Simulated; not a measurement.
Input (LC-wPBE/def2-TZVPD):

Input:
```yaml
crystal:
  periodic: [false, false, false]
  atoms:
    - {symbol: Zn, position_ang: [-0.00093466, 0.01832399, 0.00229804]}
    - {symbol: O, position_ang: [1.35673545, 0.09577826, -1.15640362]}
    - {symbol: H, position_ang: [1.76160617, 0.93755163, -1.43510186]}
    - {symbol: O, position_ang: [-1.34486906, -0.32841800, 1.12722789]}
    - {symbol: H, position_ang: [-1.82849740, 0.37384644, 1.59956645]}
basis:
  gaussian:
    orbitals: def2-TZVPD
hamiltonian:
  xc: {name: LC-wPBE}
total_charge: 1
magnetization: {spin_polarized: true, initial_magnetization: 1}
output: {forces: true}
```

Output:

```
Functional definition: LC-wPBE
integrals: 0.08 GiB planned
934 factors; their error is unknown
integrals: 0.11 GiB planned
306 factors; integrals over basis functions are off by at most 3.7e-5 eV
mean field: 0.77 GiB planned
mean field evaluation 1: about -52497.2250 eV, gradient 1.1e2 eV
mean field evaluation 2: about -52435.5458 eV, gradient 2.0e2 eV
mean field evaluation 4: about -52529.5700 eV, gradient 5.5e0 eV
mean field evaluation 8: about -52529.6859 eV, gradient 2.9e-1 eV
mean field evaluation 16: about -52529.6479 eV, gradient 3.3e-3 eV
mean field evaluation 32: about -52528.3446 eV, gradient 3.6e-1 eV
mean field evaluation 64: about -52529.6479 eV, gradient 7.9e-6 eV
mean field -52529.64787009 eV, -1930.4289533516 hartree, gradient 7.9e-6 eV, S^2 0.772927; 5 other end points of the search recorded, 0 dependent functions left out
the calculation of the forces begins
reference -52529.64787010 eV, -1930.4289533521 hartree; 24, 23 occupied and 125, 126 virtual orbitals, 934 factors
Total energy: -52529.64787010 eV, -1930.4289533521 hartree
Atom 0 at    -0.000935     0.018324     0.002298 Å, force     0.008546    -0.167535    -0.021011 eV/Å
Atom 1 at     1.356735     0.095778    -1.156404 Å, force    -0.560896     0.096819     0.489213 eV/Å
Atom 2 at     1.761606     0.937552    -1.435102 Å, force    -0.033659    -0.105736     0.020250 eV/Å
Atom 3 at    -1.344869    -0.328418     1.127228 Å, force     0.542184     0.270021    -0.443207 eV/Å
Atom 4 at    -1.828497     0.373846     1.599566 Å, force     0.043825    -0.093570    -0.045246 eV/Å
Dipole moment:    -0.030052     0.589160     0.073887 e Å
```

The spin state was set by rule; other spins were not relaxed.
